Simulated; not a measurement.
Reactions of CH7InN2O, SMILES `C[O][In]([NH2])[NH2]`.

Gas-phase electronic energies from the program, PBE0-D4/def2-TZVP geometries. CCSD(T)/CBS adds triple-zeta CCSD(T) − MP2 to the extrapolated MP2 energy (def2 sets, frozen cores). This one scheme is used for every species. Functionals use def2-TZVPP. Elements past krypton have def2 core potentials. For In, Mo outer-core shells are correlated without core-valence functions, which leaves a few kJ/mol of doubt a bond. Each species was taken in one conformer, which may not be the lowest.

```csv
reaction,PBE0-D4 (kJ/mol),CCSD(T)/CBS(def2) (kJ/mol)
`C[O][In]([NH2])[NH2]` + `C[NH][AlH][NH2]` → `C[N](C)[AlH][NH2]` + `[NH2][In]([NH2])[OH]`,-34,-34
`C[O][In]([NH2])[NH2]` + `[SiH3]O[SiH2]S` → `CS[SiH2]O[SiH3]` + `[NH2][In]([NH2])[OH]`,-51,-52
`C[O][In]([NH2])[NH2]` + NH₃ → `[NH2][In]([NH2])[NH2]` + CH₃OH,17,19
`C[O][In]([NH2])[NH2]` + `[CH3][Mo](=[NH])(=[NH])[Cl]` → `C[O][In]([CH3])[NH2]` + `[NH]=[Mo](=[NH])([NH2])[Cl]`,-64,-55
```

Largest T1 diagnostic: 0.021, for `[CH3][Mo](=[NH])(=[NH])[Cl]`.

Wall times of runs on species here: CCSD(T)/def2-TZVPP single point (12 runs), 1.6 s to 7.2 min each. They ran on 2 to 4 threads of various AMD EPYC, Arm Neoverse and Intel Xeon processors (where recorded), plus one NVIDIA H100 GPU for one of the runs. Some shared hosts and GPUs; development build.
